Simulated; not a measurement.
Results at the PBE0-D4/def2-TZVP geometry: HOMO energy (PBE/def2-TZVPP) -6.12 eV; HOMO–LUMO gap (PBE0/def2-TZVPP) 6.35 eV; HOMO–LUMO gap (ωB97M-V/def2-TZVPP) 10.15 eV.

Each molecule was computed in one conformer, which needn't be the lowest.

Which molecule gave them?
A. `C[CH](C)[Ga]([CH3])[Cl]`
B. `CC[O][Ga]([CH3])[F]`
C. `C[CH2][Ga]([F])[F]`
D. `[SiH3][O][GaH][Br]`

A. The others give `[SiH3][O][GaH][Br]`: -7.25, 7.11, 11.05; `C[CH2][Ga]([F])[F]`: -7.56, 8.18, 12.10; `CC[O][Ga]([CH3])[F]`: -6.45, 7.64, 11.70.

Wall-clock times of runs on species here: PBE0-D4/def2-TZVP vibrational analysis (3 runs), 2 to 2.6 min each. They ran on 3 to 4 threads of Arm Neoverse V1 (where recorded), plus one NVIDIA H100 GPU for one of the runs. Some shared hosts and GPUs; development build.
